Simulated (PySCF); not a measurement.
Isomers of C7H14Ge, one conformer each; single-point electronic energies without zero-point terms and without any empirical dispersion term.

All values: PBE0/pcSseg-1 (PySCF, non-relativistic), each on one gas-phase PBE0-D3(BJ)/def2-SVP geometry that isn't relaxed in the solvent. The solvent is an IEF-PCM continuum (van der Waals radii × 1.2). Only the electrostatic response of the medium enters. Spin–orbit coupling is left out although an atom past zinc is present.

| isomer | relative energy, gas (kcal/mol) | dipole (D) |
| --- | --- | --- |
| `C[CH](C)[GeH]1[CH2]C=C[CH2]1` | 0.0 | 0.51 |
| `C(=C)[C@H]1[Ge@H]([CH3])[CH2]CC1` | 0.8 | 0.96 |
| `C(=C)([C@@H]1C[CH2][GeH2][CH2]1)C` | 5.1 | 0.52 |
| `C=C(C)[C@H]1CC[CH2][GeH2]1` | 5.1 | 0.97 |
| `C=C[CH2][Ge@H]1[CH2][C@@H](C)[CH2]1` | 18.7 | 0.41 |
| `C=C[CH2][Ge@H]1[CH2][C@H](C)[CH2]1` | 18.9 | 0.43 |
| `C=C[C@@H]1[GeH2][CH2][C@H]1CC` | 21.8 | 0.58 |
| `[GeH3][C@@H]1C[C@H]1C1CCC1` | 30.9 | 0.84 |

Question: How do the relative energies look in acetone (ε = 20.49)?

Answer: 
```
                               isomer  relative energy, solvent (kcal/mol)  E(solvent) − E(gas) (kcal/mol)  dipole in solvent (D)
       `C[CH](C)[GeH]1[CH2]C=C[CH2]1`                                  0.0                            -1.6                   0.69
   `C(=C)[C@H]1[Ge@H]([CH3])[CH2]CC1`                                  0.3                            -2.0                   1.35
  `C(=C)([C@@H]1C[CH2][GeH2][CH2]1)C`                                  4.8                            -1.9                   0.75
         `C=C(C)[C@H]1CC[CH2][GeH2]1`                                  4.8                            -1.9                   1.41
`C=C[CH2][Ge@H]1[CH2][C@@H](C)[CH2]1`                                 18.3                            -2.0                   0.69
 `C=C[CH2][Ge@H]1[CH2][C@H](C)[CH2]1`                                 18.5                            -2.0                   0.69
      `C=C[C@@H]1[GeH2][CH2][C@H]1CC`                                 21.7                            -1.7                   0.85
         `[GeH3][C@@H]1C[C@H]1C1CCC1`                                 31.2                            -1.2                   1.01
```

The order is unchanged, ties at the printed digit aside. Conformers: `[CH3:1][CH:2]([CH3:3])[GeH:4]1[CH2:5][CH:6]=[CH:7][CH2:8]1` with C1–C2–Ge4–C5 175°; `[CH2:1]=[CH:2][C@@H:3]1[CH2:4][CH2:5][CH2:6][Ge@H:7]1[CH3:8]` with C1–C2–C3–C4 -132°, C2–C3–C4–C5 -163°, C3–C4–C5–C6 53°, C4–C5–C6–Ge7 -37°, C5–C6–Ge7–C8 -104°; `[CH2:1]=[C:2]([CH3:3])[C@@H:4]1[CH2:5][CH2:6][GeH2:7][CH2:8]1` with C1–C2–C4–C5 -125°, C2–C4–C5–C6 179°, C4–C5–C6–Ge7 39°, C5–C6–Ge7–C8 -13°, C6–Ge7–C8–C4 -14°; `[CH2:1]=[C:2]([CH3:3])[C@H:4]1[CH2:5][CH2:6][CH2:7][GeH2:8]1` with C1–C2–C4–C5 133°, C2–C4–C5–C6 166°, C4–C5–C6–C7 -54°, C5–C6–C7–Ge8 38°, C6–C7–Ge8–C4 -13°; `[CH2:1]=[CH:2][CH2:3][Ge@H:4]1[CH2:5][C@@H:6]([CH3:7])[CH2:8]1` with C1–C2–C3–Ge4 102°, C2–C3–Ge4–C5 -167°, C3–Ge4–C5–C6 132°, Ge4–C5–C6–C7 -148°, C5–C6–C8–Ge4 22°, C3–Ge4–C8–C6 -133°; `[CH2:1]=[CH:2][CH2:3][Ge@H:4]1[CH2:5][C@H:6]([CH3:7])[CH2:8]1` with C1–C2–C3–Ge4 100°, C2–C3–Ge4–C5 -161°, C3–Ge4–C5–C6 91°, Ge4–C5–C6–C7 148°, C5–C6–C8–Ge4 -22°, C3–Ge4–C8–C6 -94°; `[CH2:1]=[CH:2][C@@H:3]1[GeH2:4][CH2:5][C@H:6]1[CH2:7][CH3:8]` with C1–C2–C3–Ge4 -122°, C5–C6–C7–C8 -63°, C2–C3–Ge4–C5 -140°, C3–Ge4–C5–C6 18°, Ge4–C5–C6–C7 -149°, C2–C3–C6–C5 149°; `[GeH3:1][C@@H:2]1[CH2:3][C@H:4]1[CH:5]1[CH2:6][CH2:7][CH2:8]1` with C3–C4–C5–C6 160°, Ge1–C2–C3–C4 -109°, C2–C3–C4–C5 -109°, C4–C5–C6–C7 142°, C5–C6–C7–C8 -19°. The gains span 0.8 kcal/mol, the gas-phase energies 30.9 kcal/mol.

Time and hardware: 16 timed runs behind this (PBE0/pcSseg-1 NMR shielding; inputs of 22 atoms) took 58 s to 2 min of wall time each (median 96 s), on one thread of Arm Neoverse N1 or Arm Neoverse V1 (where recorded). Some hosts were shared with other jobs.
